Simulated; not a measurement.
Values are calculated unless marked as measured or tabulated.
Hs3+, 105 electrons, occupied as [Rn] 5f13 6d2 7s1 7p3 (not the ground configuration).

Level of theory: Dirac Kohn-Sham, LDA (Slater exchange, Perdew-Wang correlation), spin-unpolarised, spherical densities, finite nucleus; open shells are shared between the two j in proportion to 2j + 1; Fermi nuclear charge, rms radius 5.97 fm (estimated from 0.836 A^(1/3) + 0.57 fm) (a radial shooting solver on a logarithmic mesh with Libxc functionals).

Energy parts (hartree):
| part | energy |
|---|---|
| total | -42835.3453 |
| kinetic | 58785.4642 |
| electron-nucleus | -116273.0063 |
| Hartree | 15281.9354 |
| exchange-correlation | -629.7385 |

Orbitals (lengths in bohr, moments of r in powers of bohr; <r^-3> diverges for s and p1/2; r(max) is where P^2 peaks):
1s1/2: occ. 2; eigenvalue (hartree) -6372.453; <r^4> 7.890e-08; r(max) 0.005816; small-component weight 1.87e-01
2s1/2: occ. 2; eigenvalue (hartree) -1273.477; <r^4> 9.712e-06; r(max) 0.03717; small-component weight 4.58e-02
2p1/2: occ. 2; eigenvalue (hartree) -1238.967; <r^4> 5.164e-06; r(max) 0.02482; small-component weight 4.64e-02
2p3/2: occ. 4; eigenvalue (hartree) -914.7593; <r^4> 0.00001386; r(max) 0.03612; <r^-3> 64310; small-component weight 3.59e-02
3s1/2: occ. 2; eigenvalue (hartree) -338.8675; <r^4> 0.0003478; r(max) 0.1064; small-component weight 1.60e-02
3p1/2: occ. 2; eigenvalue (hartree) -322.1203; <r^4> 0.0002828; r(max) 0.09712; small-component weight 1.61e-02
3p3/2: occ. 4; eigenvalue (hartree) -244.4052; <r^4> 0.0005765; r(max) 0.1191; <r^-3> 17160; small-component weight 1.30e-02
3d3/2: occ. 4; eigenvalue (hartree) -217.9830; <r^4> 0.0003496; r(max) 0.09030; <r^-3> 3104; small-component weight 1.29e-02
3d5/2: occ. 6; eigenvalue (hartree) -204.0855; <r^4> 0.0004209; r(max) 0.09580; <r^-3> 2132; small-component weight 1.22e-02
4s1/2: occ. 2; eigenvalue (hartree) -95.90908; <r^4> 0.006597; r(max) 0.2356; small-component weight 6.19e-03
4p1/2: occ. 2; eigenvalue (hartree) -87.82055; <r^4> 0.006403; r(max) 0.2300; small-component weight 6.11e-03
4p3/2: occ. 4; eigenvalue (hartree) -66.00102; <r^4> 0.01188; r(max) 0.2707; <r^-3> 4937; small-component weight 4.91e-03
4d3/2: occ. 4; eigenvalue (hartree) -53.31041; <r^4> 0.01142; r(max) 0.2567; <r^-3> 867.7; small-component weight 4.68e-03
4d5/2: occ. 6; eigenvalue (hartree) -49.65046; <r^4> 0.01331; r(max) 0.2675; <r^-3> 575.4; small-component weight 4.43e-03
4f5/2: occ. 6; eigenvalue (hartree) -32.94353; <r^4> 0.01128; r(max) 0.2197; <r^-3> 154.6; small-component weight 4.08e-03
4f7/2: occ. 8; eigenvalue (hartree) -31.88326; <r^4> 0.01212; r(max) 0.2242; <r^-3> 141.0; small-component weight 3.98e-03
5s1/2: occ. 2; eigenvalue (hartree) -25.23319; <r^4> 0.09857; r(max) 0.4718; small-component weight 2.29e-03
5p1/2: occ. 2; eigenvalue (hartree) -21.69324; <r^4> 0.1092; r(max) 0.4773; small-component weight 2.19e-03
5p3/2: occ. 4; eigenvalue (hartree) -15.59612; <r^4> 0.2034; r(max) 0.5553; <r^-3> 1372; small-component weight 1.71e-03
5d3/2: occ. 4; eigenvalue (hartree) -10.41596; <r^4> 0.2803; r(max) 0.5777; <r^-3> 214.6; small-component weight 1.47e-03
5d5/2: occ. 6; eigenvalue (hartree) -9.53212; <r^4> 0.3309; r(max) 0.6005; <r^-3> 139.2; small-component weight 1.37e-03
6s1/2: occ. 2; eigenvalue (hartree) -5.61981; <r^4> 1.817; r(max) 0.9494; small-component weight 6.49e-04
6p1/2: occ. 2; eigenvalue (hartree) -4.39592; <r^4> 2.462; r(max) 1.002; small-component weight 5.65e-04
5f5/2: occ. 5.57143; eigenvalue (hartree) -3.52698; <r^4> 0.8400; r(max) 0.6609; <r^-3> 26.03; small-component weight 9.43e-04
5f7/2: occ. 7.42857; eigenvalue (hartree) -3.35498; <r^4> 0.9256; r(max) 0.6742; <r^-3> 23.27; small-component weight 9.05e-04
6p3/2: occ. 4; eigenvalue (hartree) -3.16961; <r^4> 5.047; r(max) 1.190; <r^-3> 264.2; small-component weight 4.01e-04
6d3/2: occ. 0.8; eigenvalue (hartree) -1.71890; <r^4> 13.07; r(max) 1.417; <r^-3> 29.05; small-component weight 2.55e-04
6d5/2: occ. 1.2; eigenvalue (hartree) -1.60142; <r^4> 15.79; r(max) 1.485; <r^-3> 18.42; small-component weight 2.33e-04
7s1/2: occ. 1; eigenvalue (hartree) -1.49026; <r^4> 41.52; r(max) 2.057; small-component weight 1.49e-04
7p1/2: occ. 1; eigenvalue (hartree) -1.16121; <r^4> 67.27; r(max) 2.294; small-component weight 1.19e-04
7p3/2: occ. 2; eigenvalue (hartree) -0.93931; <r^4> 125.8; r(max) 2.722; <r^-3> 49.72; small-component weight 8.93e-05

The highest occupied level is 7p3/2 at -25.560 eV. The electron density at the nucleus is 2.448e+07 e/bohr^3.

Timing: the calculation behind this took 0.21 s of wall time on one thread of Arm Neoverse V2. The host was shared with other jobs, which can slow a run.
